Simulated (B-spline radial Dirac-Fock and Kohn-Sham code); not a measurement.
**Compton profile of Es⁹⁷⁺**

System: Es⁹⁷⁺, 1s2.

Input of the calculation (task.json; shells as n, l, electrons):

```json
{"items": [{
  "Z": 99,
  "q": 97,
  "cfg": [[1, 0, 2]],
  "A": 252,
  "rrms": 5.8505,
  "do": ["scatter"],
  "s": [0.0, 0.05, 0.1, 0.15, 0.2, 0.25, 0.3, 0.35, 0.4, 0.45, 0.5, 0.6, 0.7, 0.8, 0.9, 1.0, 1.1, 1.2, 1.4, 1.6, 1.8, 2.0, 2.5, 3.0, 3.5, 4.0, 5.0, 6.0],
  "pz": [0, 0.1, 0.2, 0.3, 0.4, 0.5, 0.6, 0.8, 1.0, 1.2, 1.4, 1.6, 1.8, 2.0, 2.5, 3.0, 4.0, 5.0, 7.0, 10.0, 15.0, 20.0, 30.0, 40.0, 60.0, 100.0],
  "hv_scatter": [1000, 2000, 8047.8, 20000, 30000, 50000, 500000, 1000000]
}]}
```

Run with: `python xray_run.py task.json out`

Model: the impulse approximation on Dirac-Fock orbitals of the configuration average with a finite nucleus. Program: a radial finite-basis atomic code. pz is in atomic units of momentum; subshell profiles are per electron, for a selection of subshells; open shells are spread over both j values by their weights.

| pz | J total | J 1s1/2 |
| --- | --- | --- |
| 0 | 0.01308 | 0.00654 |
| 4 | 0.01303 | 0.00651 |
| 5 | 0.01300 | 0.00650 |
| 7 | 0.01294 | 0.00647 |
| 10 | 0.01280 | 0.00640 |
| 15 | 0.01246 | 0.00623 |
| 20 | 0.01201 | 0.00600 |
| 30 | 0.01085 | 0.00542 |
| 40 | 0.009489 | 0.00474 |
| 60 | 0.006765 | 0.00338 |
| 100 | 0.003042 | 0.00152 |

J(0) = 0.01308. The 1s1/2 subshell gives the largest part, 100 %.

Mean momentum ⟨p⟩ by subshell (a.u.): 1s1/2 130.
